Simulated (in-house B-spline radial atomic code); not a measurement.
Inner levels of nobelium as electrons are removed. A shift is the extra binding of the orbital against the neutral atom ([Rn] 5f14 7s2). The density at the nucleus is averaged over the nuclear charge. Computed with an all-electron radial atomic-structure program (B-spline basis): Dirac-Hartree-Fock, jj configuration that fills j = l - 1/2 first, finite nuclei.

A number in brackets counts the electrons of a j subshell.

```csv
ion,configuration,shift of 3p3/2 (eV),shift of 3s1/2 (eV),shift of 3d5/2 (eV),radius of 3p3/2 (bohr),radius of 3s1/2 (bohr),radius of 3d5/2 (bohr),Σ<r²> (bohr²),change of density at nucleus (bohr⁻³)
No20+,[Xe] 4f14 5d10 5f5/2(2) 6s2,470.05,470.98,469.99,0.13765,0.12522,0.12404,15.151,6103.7
No21+,[Xe] 4f14 5d10 5f5/2(1) 6s2,506.99,507.95,507.05,0.13764,0.12522,0.12403,14.338,6827.9
No22+,[Xe] 4f14 5d10 6s2,544.86,545.86,545.06,0.13763,0.12521,0.12403,13.562,7579
No23+,[Xe] 4f14 5d10 6s1,575.24,576.1,575.54,0.13763,0.12521,0.12402,12.437,1530.8
No24+,[Xe] 4f14 5d10,606.08,606.8,606.5,0.13762,0.12521,0.12401,11.344,-4773.8
No25+,[Xe] 4f14 5d3/2(4) 5d5/2(5),648.43,649.38,648.91,0.1376,0.1252,0.124,10.749,-4114.9
No26+,[Xe] 4f14 5d3/2(4) 5d5/2(4),691.45,692.64,692.01,0.13759,0.12519,0.12399,10.172,-3434
No27+,[Xe] 4f14 5d3/2(4) 5d5/2(3),735.14,736.59,735.79,0.13757,0.12518,0.12398,9.6105,-2730.4
No28+,[Xe] 4f14 5d3/2(4) 5d5/2(2),779.5,781.21,780.24,0.13754,0.12517,0.12396,9.0653,-2004.8
No29+,[Xe] 4f14 5d3/2(4) 5d5/2(1),?,?,?,?,?,?,?,?
No30+,[Xe] 4f14 5d3/2(4),870.2,872.47,871.15,0.1375,0.12515,0.12393,8.0196,-487
No31+,[Xe] 4f14 5d3/2(3),917.61,920.11,918.96,0.13748,0.12513,0.1239,7.5378,374.8
No32+,[Xe] 4f14 5d3/2(2),965.68,968.42,967.45,0.13745,0.12512,0.12388,7.0686,1259.4
No33+,[Xe] 4f14 5d3/2(1),1014.41,1017.4,1016.61,0.13743,0.1251,0.12385,6.6114,2167.1
No34+,[Xe] 4f14,?,?,?,?,?,?,?,?
No35+,[Kr] 4d10 4f14 5s2 5p1/2(2) 5p3/2(3),1114.13,1117.86,1117.4,0.13739,0.12507,0.12379,5.7558,4238.7
No36+,[Kr] 4d10 4f14 5s2 5p1/2(2) 5p3/2(2),?,?,?,?,?,?,?,?
No37+,[Kr] 4d10 4f14 5s2 5p1/2(2) 5p3/2(1),1216.41,1221.14,1220.97,0.13736,0.12505,0.12374,4.9606,6588.3
No38+,[Kr] 4d10 4f14 5s2 5p1/2(2),1268.35,1273.6,1273.58,0.13735,0.12503,0.12371,4.5749,7797
No39+,[Kr] 4d10 4f14 5s2 5p1/2(1),1325.56,1331.07,1331.2,0.13732,0.12501,0.12368,4.2569,5593.8
```

Task: Fill in the row of No29+.

Result: shift of 3p3/2 (eV): 824.52; shift of 3s1/2 (eV): 826.51; shift of 3d5/2 (eV): 825.36; radius of 3p3/2 (bohr): 0.13752; radius of 3s1/2 (bohr): 0.12516; radius of 3d5/2 (bohr): 0.12394; Σ<r²> (bohr²): 8.5352; change of density at nucleus (bohr⁻³): -1256.9.

Task: Fill in the row of No34+.

Result: shift of 3p3/2 (eV): 1063.79; shift of 3s1/2 (eV): 1067.04; shift of 3d5/2 (eV): 1066.44; radius of 3p3/2 (bohr): 0.1374; radius of 3s1/2 (bohr): 0.12508; radius of 3d5/2 (bohr): 0.12382; Σ<r²> (bohr²): 6.166; change of density at nucleus (bohr⁻³): 3097.9.

Task: Fill in the row of No36+.

Result: shift of 3p3/2 (eV): 1165.01; shift of 3s1/2 (eV): 1169.23; shift of 3d5/2 (eV): 1168.91; radius of 3p3/2 (bohr): 0.13738; radius of 3s1/2 (bohr): 0.12506; radius of 3d5/2 (bohr): 0.12377; Σ<r²> (bohr²): 5.3541; change of density at nucleus (bohr⁻³): 5402.3.

Timing: 21 timed runs behind this needed 0.68 to 2.5 s of wall time each (median 1.1 s), on one thread (processor not recorded).
